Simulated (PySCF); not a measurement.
Isomers of C5H14N2Si2.

All values: PBE0/pcSseg-1 (PySCF) at GFN2-xTB geometries, gas phase, one conformer each.

(1) Rank by the highest Hirshfeld charge on any atom, lowest value first.
A. `[CH3:1]/[CH:2]=[CH:3]\[Si@@H:4]1[CH2:5][NH:6][CH2:7][SiH2:8][NH:9]1` with C2–C3–Si4–C5 -175°, C3–Si4–C5–N6 -162°, Si4–C5–N6–C7 68°, C5–N6–C7–Si8 -66°, N6–C7–Si8–N9 39°
B. `[CH2:1]=[CH:2][CH2:3][N:4]1[SiH2:5][CH2:6][NH:7][Si@H:8]1[CH3:9]` with C1–C2–C3–N4 -126°, C2–C3–N4–Si5 -91°, C3–N4–Si5–C6 180°, N4–Si5–C6–N7 -18°, Si5–C6–N7–Si8 25°, C6–N7–Si8–C9 -140°
C. `[CH3:1][C:2]([CH3:3])([SiH2:4][NH2:5])[SiH2:6][CH2:7][C:8]#[N:9]` with C1–C2–Si4–N5 56°, C2–Si4–N5–H 51° and -172°, C1–C2–Si6–C7 65°, C2–Si6–C7–C8 178°
D. `[CH3:1]/[CH:2]=[CH:3]/[Si@H:4]1[CH2:5][CH2:6][NH:7][SiH2:8][NH:9]1` with C2–C3–Si4–C5 -118°, C3–Si4–C5–C6 160°, Si4–C5–C6–N7 -65°, C5–C6–N7–Si8 68°, C6–N7–Si8–N9 -41°
E. `[CH3:1][CH:2]([CH3:3])[Si@H:4]([CH2:5][C:6]#[N:7])[SiH2:8][NH2:9]` with C1–C2–Si4–C5 74°, C2–Si4–C5–C6 -72°, C2–Si4–Si8–N9 114°, Si4–Si8–N9–H -46° and 174°

(2) Rank by dipole moment, lowest first.
A. `[CH3:1][CH:2]([CH3:3])[Si@H:4]([CH2:5][C:6]#[N:7])[SiH2:8][NH2:9]` with C1–C2–Si4–C5 74°, C2–Si4–C5–C6 -72°, C2–Si4–Si8–N9 114°, Si4–Si8–N9–H -46° and 174°
B. `[CH3:1][SiH2:2][CH2:3][Si@@H:4]([C:5]#[N:6])[N:7]([CH3:8])[CH3:9]` with C1–Si2–C3–Si4 60°, Si2–C3–Si4–C5 47°, C3–Si4–N7–C8 -158°
C. `[CH3:1][CH2:2][N:3]([SiH3:4])[SiH2:5][CH2:6][CH2:7][C:8]#[N:9]` with C1–C2–N3–Si4 83°, C2–N3–Si5–C6 -152°, N3–Si5–C6–C7 55°, Si5–C6–C7–C8 -177°
D. `[CH3:1][C:2]([CH3:3])([SiH2:4][NH2:5])[SiH2:6][CH2:7][C:8]#[N:9]` with C1–C2–Si4–N5 56°, C2–Si4–N5–H 51° and -172°, C1–C2–Si6–C7 65°, C2–Si6–C7–C8 178°
E. `[CH3:1]/[CH:2]=[CH:3]/[Si@H:4]1[CH2:5][CH2:6][NH:7][SiH2:8][NH:9]1` with C2–C3–Si4–C5 -118°, C3–Si4–C5–C6 160°, Si4–C5–C6–N7 -65°, C5–C6–N7–Si8 68°, C6–N7–Si8–N9 -41°
F. `[CH3:1][Si@H:2]1[NH:3][CH2:4][SiH2:5][N:6]1[CH:7]1[CH2:8][CH2:9]1` with Si5–N6–C7–C8 -8°, C1–Si2–N3–C4 138°, Si2–N3–C4–Si5 -23°, N3–C4–Si5–N6 15°, C4–Si5–N6–C7 -177°

(3) Rank by LUMO energy, highest first.
A. `[CH3:1][CH:2]([CH3:3])[Si@H:4]([CH2:5][C:6]#[N:7])[SiH2:8][NH2:9]` with C1–C2–Si4–C5 74°, C2–Si4–C5–C6 -72°, C2–Si4–Si8–N9 114°, Si4–Si8–N9–H -46° and 174°
B. `[CH3:1][C:2]([CH3:3])([SiH2:4][NH2:5])[SiH2:6][CH2:7][C:8]#[N:9]` with C1–C2–Si4–N5 56°, C2–Si4–N5–H 51° and -172°, C1–C2–Si6–C7 65°, C2–Si6–C7–C8 178°
C. `[CH3:1][N:2]([CH3:3])[SiH2:4][CH2:5][SiH2:6][CH2:7][C:8]#[N:9]` with C1–N2–Si4–C5 -38°, N2–Si4–C5–Si6 90°, Si4–C5–Si6–C7 69°, C5–Si6–C7–C8 59°
D. `[CH3:1][CH2:2][N:3]([SiH3:4])[SiH2:5][CH2:6][CH2:7][C:8]#[N:9]` with C1–C2–N3–Si4 83°, C2–N3–Si5–C6 -152°, N3–Si5–C6–C7 55°, Si5–C6–C7–C8 -177°
E. `[CH3:1][SiH2:2][CH2:3][Si@@H:4]([C:5]#[N:6])[N:7]([CH3:8])[CH3:9]` with C1–Si2–C3–Si4 60°, Si2–C3–Si4–C5 47°, C3–Si4–N7–C8 -158°
F. `[CH3:1][Si@H:2]1[NH:3][CH2:4][SiH2:5][N:6]1[CH:7]1[CH2:8][CH2:9]1` with Si5–N6–C7–C8 -8°, C1–Si2–N3–C4 138°, Si2–N3–C4–Si5 -23°, N3–C4–Si5–N6 15°, C4–Si5–N6–C7 -177°

## Answers

(1) E (+0.291 e), C (+0.356 e), A (+0.369 e), D (+0.394 e), B (+0.414 e).

(2) F (0.67 D), E (1.75 D), A (2.59 D), B (4.33 D), C (4.78 D), D (5.91 D).

(3) F (0.90 eV), C (0.39 eV), D (0.20 eV), B (0.08 eV), E (-0.27 eV), A (-0.55 eV).

All values together:

```tsv
SMILES	μ (D)	HOMO (eV)	LUMO (eV)	lowest IAO charge (e)	highest IAO charge (e)	lowest Hirshfeld charge (e)	highest Hirshfeld charge (e)
C[Si@H]1NC[SiH2]N1C1CC1	0.67	-6.20	0.90	-0.767 (N)	+1.152 (Si)	-0.258 (N)	+0.418 (Si)
C/C=C\[Si@@H]1CNC[SiH2]N1	1.82	-5.64	-0.30	-0.942 (N)	+0.984 (Si)	-0.337 (N)	+0.369 (Si)
CC(C)[Si@H](CC#N)[SiH2]N	2.59	-7.34	-0.55	-0.840 (N)	+0.614 (Si)	-0.319 (N)	+0.291 (Si)
C/C=C/[Si@H]1CCN[SiH2]N1	1.75	-6.73	0.06	-0.962 (N)	+1.030 (Si)	-0.335 (N)	+0.394 (Si)
C[SiH2]C[Si@@H](C#N)N(C)C	4.33	-6.74	-0.27	-0.837 (C)	+1.019 (Si)	-0.246 (C)	+0.421 (Si)
CC(C)([SiH2]N)[SiH2]CC#N	5.91	-7.62	0.08	-0.837 (N)	+0.875 (Si)	-0.311 (N)	+0.356 (Si)
CN(C)[SiH2]C[SiH2]CC#N	4.65	-6.49	0.39	-0.840 (C)	+0.893 (Si)	-0.246 (C)	+0.365 (Si)
CCN([SiH3])[SiH2]CCC#N	4.78	-7.23	0.20	-0.773 (N)	+0.872 (Si)	-0.258 (N)	+0.371 (Si)
C=CCN1[SiH2]CN[Si@H]1C	0.66	-6.49	0.25	-0.778 (N)	+1.145 (Si)	-0.261 (N)	+0.414 (Si)
```

Conformers: `[CH3:1][Si@H:2]1[NH:3][CH2:4][SiH2:5][N:6]1[CH:7]1[CH2:8][CH2:9]1` with Si5–N6–C7–C8 -8°, C1–Si2–N3–C4 138°, Si2–N3–C4–Si5 -23°, N3–C4–Si5–N6 15°, C4–Si5–N6–C7 -177°; `[CH3:1]/[CH:2]=[CH:3]\[Si@@H:4]1[CH2:5][NH:6][CH2:7][SiH2:8][NH:9]1` with C2–C3–Si4–C5 -175°, C3–Si4–C5–N6 -162°, Si4–C5–N6–C7 68°, C5–N6–C7–Si8 -66°, N6–C7–Si8–N9 39°; `[CH3:1][CH:2]([CH3:3])[Si@H:4]([CH2:5][C:6]#[N:7])[SiH2:8][NH2:9]` with C1–C2–Si4–C5 74°, C2–Si4–C5–C6 -72°, C2–Si4–Si8–N9 114°, Si4–Si8–N9–H -46° and 174°; `[CH3:1]/[CH:2]=[CH:3]/[Si@H:4]1[CH2:5][CH2:6][NH:7][SiH2:8][NH:9]1` with C2–C3–Si4–C5 -118°, C3–Si4–C5–C6 160°, Si4–C5–C6–N7 -65°, C5–C6–N7–Si8 68°, C6–N7–Si8–N9 -41°; `[CH3:1][SiH2:2][CH2:3][Si@@H:4]([C:5]#[N:6])[N:7]([CH3:8])[CH3:9]` with C1–Si2–C3–Si4 60°, Si2–C3–Si4–C5 47°, C3–Si4–N7–C8 -158°; `[CH3:1][C:2]([CH3:3])([SiH2:4][NH2:5])[SiH2:6][CH2:7][C:8]#[N:9]` with C1–C2–Si4–N5 56°, C2–Si4–N5–H 51° and -172°, C1–C2–Si6–C7 65°, C2–Si6–C7–C8 178°; `[CH3:1][N:2]([CH3:3])[SiH2:4][CH2:5][SiH2:6][CH2:7][C:8]#[N:9]` with C1–N2–Si4–C5 -38°, N2–Si4–C5–Si6 90°, Si4–C5–Si6–C7 69°, C5–Si6–C7–C8 59°; `[CH3:1][CH2:2][N:3]([SiH3:4])[SiH2:5][CH2:6][CH2:7][C:8]#[N:9]` with C1–C2–N3–Si4 83°, C2–N3–Si5–C6 -152°, N3–Si5–C6–C7 55°, Si5–C6–C7–C8 -177°; `[CH2:1]=[CH:2][CH2:3][N:4]1[SiH2:5][CH2:6][NH:7][Si@H:8]1[CH3:9]` with C1–C2–C3–N4 -126°, C2–C3–N4–Si5 -91°, C3–N4–Si5–C6 180°, N4–Si5–C6–N7 -18°, Si5–C6–N7–Si8 25°, C6–N7–Si8–C9 -140°.

Run times: 9 timed runs behind this (PBE0/pcSseg-1 NMR shielding; inputs of 23 atoms) needed 40 s to 2 min of wall time each (median 64 s), on one thread of various Arm Neoverse and Intel Xeon processors. The hosts were shared, so the times are rough.
